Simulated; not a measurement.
Results of a calculation; reference values are marked as such.
Fractional charge and spin in the 6s shell of actinium: the spin-up occupation runs from 0 to 1 and the spin-down occupation from 0 to 1; the fullest corner is Ac3+, [Xe] 4f14 5d10 6p6 6s(up 1, down 1). Code: a radial shooting solver on a logarithmic mesh with Libxc functionals. Model: scalar-relativistic Kohn-Sham, PBE, spin-polarised, spherical densities, point nucleus. Energy (eV) minus the two flat planes that join the four corners (they meet along the diagonal where the two added fractions sum to one electron); zero is where a piecewise linear energy would lie.

\begin{tabular}{lrrrrr}
down \ up & 0 & 0.25 & 0.5 & 0.75 & 1 \\ \hline
0 & 0.000 & -1.230 & -1.636 & -1.224 & 0.000 \\
0.25 & -1.230 & -1.578 & -1.111 & 0.166 & -1.183 \\
0.5 & -1.636 & -1.111 & 0.222 & -1.074 & -1.573 \\
0.75 & -1.224 & 0.166 & -1.074 & -1.520 & -1.177 \\
1 & 0.000 & -1.183 & -1.573 & -1.177 & 0.000 \\
\end{tabular}

Corners above the fullest one (they belong to Ac4+ and the next ion): (up 1, down 0) 68.406 eV, (up 0, down 1) 68.406 eV, (up 0, down 0) 150.54 eV. With half an added electron in each spin the energy lies 0.222 eV from the planes, and with half an added electron in spin up alone -1.636 eV. The planes are only a guide here: the flat-plane condition holds for ground states with one frontier orbital, while this shell lies below other occupied shells, so the corners above the fullest one are inner-hole states and not the ground states of those ions.

Timing: 15 timed runs behind this took 0.46 to 0.6 s of wall time each (median 0.5 s), on one thread (processor not recorded).
